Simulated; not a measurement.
Reactions of GeH7NOSi (`[NH2][GeH2][SiH2]O`).

Calculated with an electronic-structure code (gas phase, PBE0-D4/def2-TZVP geometries, no zero-point term in ΔE). CCSD(T)/CBS is the MP2 limit (def2-TZVPP, def2-QZVPP) plus CCSD(T) − MP2 in def2-TZVPP, frozen cores. This one scheme is used for every species. Functionals use def2-TZVPP. For Ge outer-core shells are correlated without core-valence functions, which leaves a few kJ/mol of doubt a bond. Scalar relativity is left out up to krypton. Each species was taken in one conformer, which may not be the lowest.

```csv
reaction,ωB97M-V (kJ/mol),MP2/CBS(def2) (kJ/mol),PBE-D4 (kJ/mol)
`[NH2][GeH2][SiH2]O` + `BN` → `BN[SiH2]O` + `[NH2][GeH3]`,-45,-50,-22
`[NH2][GeH2][SiH2]O` + `N[CH2][Al]([OH])[OH]` → `O[SiH2][Al]([OH])[OH]` + `N[CH2][GeH2][NH2]`,24,18,22
`[NH2][GeH2][SiH2]O` + `CC(=N)O` → `CC(=N)O[SiH2]O` + `[NH2][GeH3]`,-103,-106,-76
`[NH2][GeH2][SiH2]O` + HCl → `[NH2][GeH2][SiH2]Cl` + H₂O,-2,-9,-4
`[NH2][GeH2][SiH2]O` + `CN[SiH2]F` → `CN([SiH2]O)[SiH2]F` + `[NH2][GeH3]`,-61,-66,-39
`[NH2][GeH2][SiH2]O` + `C=N` → `C=[N][GeH2][NH2]` + `O[SiH3]`,4,-5,21
`[NH2][GeH2][SiH2]O` + H₂S → `O[SiH2][GeH2][SH]` + NH₃,-42,-47,-44
`[NH2][GeH2][SiH2]O` → `[OH][GeH2][NH][SiH3]`,2,-4,20
`[NH2][GeH2][SiH2]O` + `N[SiH2]S` → `N[SiH2][S][GeH2][NH2]` + `O[SiH3]`,-58,-66,-45
`[NH2][GeH2][SiH2]O` + H₂O → `O[SiH2][GeH2][OH]` + NH₃,-13,-10,-9
```

(1) Give the CCSD(T)/CBS values in the same order. (Best estimate.)

Largest T1 diagnostic: 0.013, for `CC(=N)O[SiH2]O`.

Answers

(1) Computed: -46, 16, -102, -6, -61, 2, -44, 0, -58, -11 kJ/mol.

Wall-clock times of runs on species here (2 to 14 atoms): PBE-D4/def2-TZVPP single point (24 runs), 0.2 to 5.5 s each on 2 to 4 threads, plus one NVIDIA H100 GPU for 3 of the runs; CCSD(T)/def2-TZVPP single point (24 runs), 0.25 s to 3.8 min each on 2 to 4 threads, plus one NVIDIA H100 GPU for 4 of the runs. They ran on various AMD EPYC, Arm Neoverse and Intel Xeon processors (where recorded). Some hosts and some GPUs were shared, and the program was a development build.
